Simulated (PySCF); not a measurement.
Ge2BH5O4

Ge2BH5O4 is a germylene (divalent Ge1, bonded to 2 O), neutral, singlet. The structure, one conformer, was relaxed in the gas phase by PBE0-D3(BJ)/def2-SVP. No frequency run checks that it is a minimum.

SMILES: OB(O)[O][Ge][O][GeH3]

| atom | x (Å) | y (Å) | z (Å) |
| --- | --- | --- | --- |
| Ge1 | 0.256 | -1.993 | -0.177 |
| O2 | 1.913 | -1.378 | -0.067 |
| Ge3 | 2.501 | 0.311 | 0.080 |
| O4 | -0.517 | -0.340 | -0.080 |
| B5 | -1.857 | -0.070 | -0.025 |
| O6 | -2.315 | 1.214 | -0.116 |
| O7 | -2.753 | -1.089 | 0.123 |
| H8 | 4.034 | 0.197 | 0.096 |
| H9 | 1.988 | 0.924 | 1.395 |
| H10 | 2.033 | 1.132 | -1.134 |
| H11 | -1.584 | 1.831 | -0.219 |
| H12 | -3.659 | -0.767 | 0.140 |

Shieldings: GIAO PBE0/pcSseg-1. Shifts are against computed references at the same level: H TMS (σ 31.27 ppm). Core levels by delta-SCF with SCAN, pcX-2 on the ionised atom and pcseg-1 elsewhere, spin-free X2C; from the vacuum level, for chosen atoms.

Task: Give the shieldings and core levels atom by atom.

Result: 
```json
{"atoms": "Ge1", "bonded to": "2 O", "σ (ppm)": "1196.2", "δ (ppm)": "-", "core level (eV)": "-"}
{"atoms": "O2", "bonded to": "2 Ge", "σ (ppm)": "133.5", "δ (ppm)": "-", "core level (eV)": "1s 536.89"}
{"atoms": "Ge3", "bonded to": "1 O + 3 H", "σ (ppm)": "1440.3", "δ (ppm)": "-", "core level (eV)": "-"}
{"atoms": "O4", "bonded to": "1 B + 1 Ge", "σ (ppm)": "64.7", "δ (ppm)": "-", "core level (eV)": "1s 537.43"}
{"atoms": "B5", "bonded to": "3 O", "σ (ppm)": "80.8", "δ (ppm)": "-", "core level (eV)": "1s 197.98"}
{"atoms": "O6", "bonded to": "1 B + 1 H", "σ (ppm)": "248.4", "δ (ppm)": "-", "core level (eV)": "1s 539.02"}
{"atoms": "O7", "bonded to": "1 B + 1 H", "σ (ppm)": "252.5", "δ (ppm)": "-", "core level (eV)": "1s 539.06"}
{"atoms": "H8 H9 H10", "bonded to": "1 Ge", "σ (ppm)": "26.08", "δ (ppm)": "5.19", "core level (eV)": "-"}
{"atoms": "H11", "bonded to": "1 O", "σ (ppm)": "28.40", "δ (ppm)": "2.87", "core level (eV)": "-"}
{"atoms": "H12", "bonded to": "1 O", "σ (ppm)": "28.22", "δ (ppm)": "3.05", "core level (eV)": "-"}
```

Values are those of this one static structure, with the three H of a rotating XH3 group averaged; atoms that internal rotation interchanges would show their mean in an NMR spectrum.

Task: Which of O2, O4, O6, O7 holds its core electrons tightest, and by how much against the loosest?

Result: O7 (bonded to 1 B + 1 H), by 2.17 eV over O2 (bonded to 2 Ge).

Task: By CAM-B3LYP/def2-SVPD (TDDFT singlets, Tamm-Dancoff triplets, ionisation by delta-SCF), where does absorption start, and what does vertical ionisation take?

Result: The lowest singlet lies at 4.94 eV (f 0.068), the strongest of the first 6 at 7.09 eV (f 0.135), the lowest triplet at 3.43 eV; vertical ionisation takes 9.97 eV.

Shieldings and excitations lack spin-orbit coupling, which matters at and next to atoms heavier than Zn.

Cost: 3 timed runs behind this (inputs of 12 atoms) took 29 s to 5.2 min of wall time each, on one thread of Arm Neoverse V1. For example: PBE0/pcSseg-1 NMR shielding, 29 s; TDDFT CAM-B3LYP/def2-SVPD, 5.2 min. The times give a sense of scale, and aren't a controlled comparison. The hosts were shared, so the times are rough.
